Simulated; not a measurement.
A set of 12 reactions (group exchange), with CCSD(T)/CBS values in kJ/mol:

```json
{"reaction": "`[SiH3][O][SnH3]` + `C=C1CC1(F)[SiH3]` → `[SiH3][SiH2][O][SnH3]` + `C=C1CC1F`", "ΔE": "-0.8"}
{"reaction": "`CB(S)Br` + `CC` → `CCB(S)Br` + CH₄", "ΔE": "-1.2"}
{"reaction": "`[BH2][SnH2][SiH3]` + `CCN` → `BCCN` + `[SiH3][SnH3]`", "ΔE": "-3.4"}
{"reaction": "`N[SiH]([SiH3])BF` + `CCCCO` → `CC[SiH](N)[SiH3]` + `OCCBF`", "ΔE": "-70.3"}
{"reaction": "`F/C=[CH]/[AlH2]` + `C=CN([SiH3])C=O` → `O=C[N]([AlH2])[SiH3]` + `C=C/C=C\\F`", "ΔE": "-106.1"}
{"reaction": "`CO[SiH](Cl)I` + `CC1=CC(=O)OC1=O` → `CO[SiH](C)Cl` + `O=C1C=C(I)C(=O)O1`", "ΔE": "107.4"}
{"reaction": "`CBO[SiH2]F` + `[F][GeH3]` → `C[BH][GeH2][F]` + `O[SiH2]F`", "ΔE": "143.4"}
{"reaction": "`CC(O)C#N` + `CC` → `CCC(C)C#N` + H₂O", "ΔE": "-61.6"}
{"reaction": "`N[SiH2][GeH2][NH2]` + `F[SiH3]` → `[NH2][GeH2][SiH2]F` + `N[SiH3]`", "ΔE": "5.9"}
{"reaction": "`C[SiH](F)N[SiH3]` + `[AlH3]` → `C[SiH]([AlH2])N[SiH3]` + H–F", "ΔE": "149.1"}
{"reaction": "`O[CH2][SnH3]` + `CCC(=O)S` → `O[CH2][SnH2][SH]` + `CCC=O`", "ΔE": "-72.6"}
{"reaction": "`SC#C[TeH]` + `B1CS1` → `[TeH]B1CS1` + `C#CS`", "ΔE": "-79.5"}
```

Program: an electronic-structure code. Geometries: PBE0-D4/def2-TZVP. ΔE: electronic, gas phase. CCSD(T)/CBS adds triple-zeta CCSD(T) − MP2 to the extrapolated MP2 energy (def2 sets, frozen cores). This one scheme is used for every species. Double bonds are as drawn, so ΔE can hold a change between cis and trans. Functionals use def2-TZVPP. B3LYP here is the variant with VWN-RPA as its local correlation; programs differ in this. Elements past krypton have def2 core potentials. For Br, Ge, I, Sn, Te outer-core shells are correlated without core-valence functions, which leaves a few kJ/mol of doubt a bond. Scalar relativity is left out up to krypton. Each species was taken in one conformer, which may not be the lowest. Close contacts that the SMILES don't draw, and that count in the energies: H···Al 2.00 Å in `C[SiH]([AlH2])N[SiH3]`.

Give the mean, mean absolute and largest difference (level minus CCSD(T)/CBS, kJ/mol) for: PBE-D4, r2SCAN-D4, B3LYP-D4, ωB97M-V, B2PLYP, PBE, r2SCAN, PBE0, SCS-MP2/def2-TZVPP, CCSD/def2-TZVPP, CCSD(T)/def2-TZVPP, HF/CBS(def2), MP2/CBS(def2), CCSD/CBS(def2). (Best estimate.)

The program gave:
```
             level  mean  mean absolute  largest
            PBE-D4  -0.4            9.1    -27.6
         r2SCAN-D4   2.3            4.6     17.0
          B3LYP-D4   2.9            4.9     14.1
           ωB97M-V   2.7            5.6     -9.9
            B2PLYP   4.1            5.5     15.5
               PBE   1.2            9.9    -21.1
            r2SCAN   2.7            4.8     17.0
              PBE0   1.2            7.5     14.4
SCS-MP2/def2-TZVPP   2.9            4.9     15.3
   CCSD/def2-TZVPP   1.9            3.1      8.5
CCSD(T)/def2-TZVPP   1.1            2.7      8.0
      HF/CBS(def2)  10.0           13.4     53.2
     MP2/CBS(def2)  -0.4            3.4     -8.6
    CCSD/CBS(def2)   0.8            1.8      7.1
```

The largest T1 diagnostic in the set is 0.016, for `B1CS1` (customary mark 0.02).

CCSD(T)/CBS is a level of theory with its own doubt, and the functionals carry their triple-zeta basis error, so these figures describe this set and don't rank the functionals.

Wall times of runs on species here (2 to 16 atoms): PBE-D4/def2-TZVPP single point (47 runs), 0.2 to 21 s each on 2 to 4 threads, plus one NVIDIA H100 GPU for 5 of the runs; r2SCAN-D4/def2-TZVPP single point (47 runs), 0.45 to 20 s each on 2 to 4 threads, plus one NVIDIA H100 GPU for 5 of the runs; B3LYP-D4/def2-TZVPP single point (47 runs), 0.25 to 15 s each on 2 to 4 threads, plus one NVIDIA H100 GPU for 5 of the runs; wB97M-V/def2-TZVPP single point (47 runs), 0.55 to 24 s each on 2 to 4 threads, plus one NVIDIA H100 GPU for 5 of the runs; PBE0-D4/def2-TZVP relaxation (47 runs), 0.76 to 96 s each on 2 to 4 threads, plus one NVIDIA H100 GPU for 6 of the runs; PBE0-D4/def2-TZVP vibrational analysis (32 runs), 0.8 s to 4.9 min each on 2 to 4 threads, plus one NVIDIA H100 GPU for 5 of the runs. They ran on various AMD EPYC, Arm Neoverse and Intel Xeon processors (where recorded). Some hosts and some GPUs were shared, so the times are rough. The program was a development build.
